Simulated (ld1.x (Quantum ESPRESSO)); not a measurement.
# How hard is this cobalt (Co) PAW potential?

```json
{"Element": "cobalt", "Generator": "ld1.x (Quantum ESPRESSO) 7.5", "Type": "PAW", "Functional": "PBEsol", "Relativity": "scalar-relativistic", "Frozen core": "[Ne]", "Valence charge": "17", "Reference configuration": "3s2 3p6 3d7 4s1.5 4p0.5", "Partial waves": "3s (bound): rcut 1.10, rcutus 1.30 bohr; 4s (bound): rcut 1.10, rcutus 1.30 bohr; 3p (bound): rcut 1.20, rcutus 1.45 bohr; 4p (bound): rcut 1.20, rcutus 1.45 bohr; 3d (bound): rcut 0.65, rcutus 0.80 bohr; 3d channel at 0.35 Ry: rcut 0.65, rcutus 0.80 bohr", "Local potential": "all-electron potential smoothed inside 1.30 bohr (lloc = -1)", "Core correction": "Bessel-smoothed model core inside 0.65 bohr", "Augmentation charge": "BG, radius 0.65 bohr"}
```

The pseudo-atom Hamiltonian at the reference potential is diagonalised in spherical Bessel functions j_l(qr) that vanish at 20 bohr, with q² up to the cutoff. All-electron valence levels (Ry): 3s -7.5781, 4s -0.4485, 3p -4.8863, 4p -0.1260, 3d -0.6741.

How do the lowest levels (Ry) of each channel move with the cutoff, and are there ghosts?

```json
{"cutoff (Ry)": "8", "s #1": "-6.6683", "s #2": "-0.3199", "s #3": "-0.0035", "p #1": "-3.5784", "p #2": "-0.0558", "p #3": "0.0477", "d #1": "0.0420", "f #1": "0.0967", "Σ f·Δε (mRy)": "14908.6"}
{"cutoff (Ry)": "18", "s #1": "-7.4968", "s #2": "-0.4062", "s #3": "-0.0115", "p #1": "-4.7464", "p #2": "-0.0866", "p #3": "0.0374", "d #1": "0.0411", "f #1": "0.0967", "Σ f·Δε (mRy)": "6092.4"}
{"cutoff (Ry)": "35", "s #1": "-7.5768", "s #2": "-0.4361", "s #3": "-0.0141", "p #1": "-4.8838", "p #2": "-0.1024", "p #3": "0.0336", "d #1": "0.0385", "f #1": "0.0967", "Σ f·Δε (mRy)": "5037.0"}
{"cutoff (Ry)": "55", "s #1": "-7.5778", "s #2": "-0.4478", "s #3": "-0.0151", "p #1": "-4.8857", "p #2": "-0.1229", "p #3": "0.0295", "d #1": "-0.0308", "f #1": "0.0967", "Σ f·Δε (mRy)": "4510.4"}
{"cutoff (Ry)": "90", "s #1": "-7.5781", "s #2": "-0.4484", "s #3": "-0.0151", "p #1": "-4.8863", "p #2": "-0.1258", "p #3": "0.0290", "d #1": "-0.4849", "f #1": "0.0967", "Σ f·Δε (mRy)": "1325.8"}
{"cutoff (Ry)": "140", "s #1": "-7.5782", "s #2": "-0.4485", "s #3": "-0.0151", "p #1": "-4.8863", "p #2": "-0.1260", "p #3": "0.0289", "d #1": "-0.6664", "f #1": "0.0967", "Σ f·Δε (mRy)": "54.6"}
{"cutoff (Ry)": "230", "s #1": "-7.5782", "s #2": "-0.4485", "s #3": "-0.0151", "p #1": "-4.8863", "p #2": "-0.1260", "p #3": "0.0289", "d #1": "-0.6735", "f #1": "0.0967", "Σ f·Δε (mRy)": "4.8"}
{"cutoff (Ry)": "400", "s #1": "-7.5782", "s #2": "-0.4485", "s #3": "-0.0151", "p #1": "-4.8863", "p #2": "-0.1260", "p #3": "0.0289", "d #1": "-0.6742", "f #1": "0.0967", "Σ f·Δε (mRy)": "0.0"}
```

Result: no extra level below or beside the all-electron valence levels (s, p, d, f tested); 10 mRy is reached at 180 Ry and 1 mRy at 300 Ry.

Test run stopped at test 4 of 7 (negative rho).

Cost: the calculation behind this took 1.7 s (wall time) on one thread (processor not recorded).
